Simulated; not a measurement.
Saddle point of CH8FNSi, closed shell (CH₅FSi ([CH3][SiH2][F]) + NH₃ → CH₇NSi ([CH3][SiH2][NH2]) + HF; bonds formed: Si1–N7, F2–H6; bonds broken: Si1–F2, H6–N7), PBE0-D4/def2-TZVP structure:

```
12
angstrom
Si -0.5294 -0.4006 0.1636
F 0.1477 -2.4193 0.3822
H -1.3203 -1.0169 -0.9220
H -0.8651 -0.5917 1.5899
C -0.7880 1.4532 -0.1044
H 1.1365 -1.6561 0.0733
N 1.3073 -0.5391 -0.1444
H -1.8449 1.6972 0.0466
H -0.2141 2.0639 0.5999
H -0.5276 1.7706 -1.1192
H 1.6049 -0.3130 -1.0854
H 1.8930 -0.0483 0.5197
```

Energies are electronic, without zero-point energy. Barriers and step energies count from the start structure reached by relaxing down the imaginary mode; all methods use the PBE0-D4 structures, on which another method's saddle can fall below an end. Basis: def2-TZVPP, with def2-QZVPP for the basis limit; cores frozen in the correlated methods. B3LYP uses VWN-RPA correlation. Extrapolation: Hartree–Fock as exp(−7.88 √X), correlation as X^−2.97.

| method | barrier (kcal/mol) | step energy (kcal/mol) |
| --- | --- | --- |
| SPW92 | ? | 9.33 |
| PBE-D4 | 27.38 | 12.41 |
| BLYP-D4 | 31.68 | 14.57 |
| r2SCAN-D4 | 31.01 | 14.88 |
| B97M-V | 36.39 | 17.94 |
| PBE0-D4 | 30.53 | 13.01 |
| B3LYP-D4 | ? | 15.01 |
| r2SCAN0-D4 | 32.87 | 14.77 |
| BHLYP-D4 | 37.44 | 16.35 |
| CAM-B3LYP-D4 | 33.47 | 15.31 |
| wB97X-V | 33.26 | 15.39 |
| wB97M-V | 32.87 | 15.59 |
| B2PLYP | 34.66 | 15.38 |
| PBE-QIDH | 32.69 | 13.75 |
| RPA on PBE | ? | 15.81 |
| HF | 48.22 | 19.99 |
| MP2 | 33.51 | 14.31 |
| CCSD | 36.99 | 15.78 |
| CCSD(T) | 34.83 | 15.05 |

Q: Fill in the withheld barriers. (An estimate is asked for; the value comes from the calculation.)

A: By the calculation: B3LYP-D4 33.77; RPA on PBE 34.99; SPW92 19.45 kcal/mol. Each is the energy of the saddle less that of the start structure, by the same method.

For comparison, the barrier by CCSD(T) at an estimated basis limit (MP2 extrapolated from triple and quadruple zeta, plus CCSD(T) − MP2 in triple zeta) is 34.36 kcal/mol.

The T1 diagnostic stays at or below 0.012.

The step is the kind of exchange with an N–H group that builds nitride films in atomic layer and chemical vapour deposition.

Labels in which every atom is bracketed show which atoms are joined, not bond orders.

For scale, one of the runs: CCSD(T)/def2-TZVPP, 247 basis functions, launched by `dft run in.yaml --threads 4 --pin off --events-out ev --progress --plain --max-ram 9574MiB`. Hardware: 4 CPU threads of an AMD EPYC, shared host. Wall time 3.7 min; peak host memory 5.2 GiB.
